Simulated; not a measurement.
The numbers below are computed, except where a source is named.
Question: Rf+, 103 electrons, occupied as [Rn] 5f14 6d1 7s2 (the NIST ground configuration). Code: a radial shooting solver on a logarithmic mesh with Libxc functionals. Model: scalar-relativistic Kohn-Sham, Wu-Cohen GGA, spin-polarised, spherical densities, finite nucleus; open shells are filled with parallel spins first (spin-orbit coupling, left out, can overturn this in heavy ions); Fermi nuclear charge, rms radius 5.95 fm (estimated from 0.836 A^(1/3) + 0.57 fm). Some entries of the table are withheld. Estimate them.

orbital  occ.  eigenvalue (hartree)  <r> (bohr)  r(max) (bohr)
1s down     1             -5793.228     0.01124       0.006354
1s up       1             -5793.228     0.01124       0.006354
2s up       1             -1138.667     0.04713        0.03948
2s down     1             -1138.667     0.04713        0.03948
2p up       3             -897.4712     0.04576        0.03521
2p down     3             -897.4707     0.04576        0.03521
3s up       1             -298.6114      0.1222         0.1129
3s down     1             -298.6113      0.1222         0.1129
3p up       3             -233.4285      0.1295         0.1191
3p down     3             -233.4284      0.1295         0.1191
3d up       5             -187.3471      0.1187        0.09803
3d down     5             -187.3468      0.1187        0.09803
4s up       1             -81.58929      0.2615         0.2503
4s down     1             -81.58890      0.2615         0.2503
4p up       3             -60.41572      0.2876         0.2740
4p down     3             -60.41536      0.2876         0.2740
4d up       5             -42.85391      0.2969         0.2764
4d down     5             -42.85347      0.2969         0.2764
4f up       7             -25.55888      0.2851         0.2350
4f down     7             -25.55851      0.2851         0.2350
5s up       1             -19.55483      0.5252         0.5050
5s down     1             -19.55393      0.5252         0.5050
5p up       3             -12.67408      0.5997         0.5694
5p down     3             -12.67335      0.5997         0.5694
5d up       5              -6.53706      0.6881         0.6317
5d down     5              -6.53630      0.6880         0.6317
6s up       1              -3.14970       1.141          1.046
6s down     1              -3.14291       1.140          1.045
6p up       3                   (1)       1.456          1.282
6p down     3                   (2)       1.451          1.279
5f up       7              -0.95364      0.9414         0.7416
5f down     7              -0.94975      0.9385         0.7414
7s up       1                   (3)       3.000          2.641
7s down     1                   (4)       3.028          2.651
6d up       1              -0.35790       2.430          1.884
6d down     0              -0.33609       2.446          1.875

Answer: 
(1) 6p up eigenvalue (hartree): -1.54205
(2) 6p down eigenvalue (hartree): -1.52797
(3) 7s up eigenvalue (hartree): -0.47036
(4) 7s down eigenvalue (hartree): -0.44906

The run behind this took 0.37 s on one thread (processor not recorded).
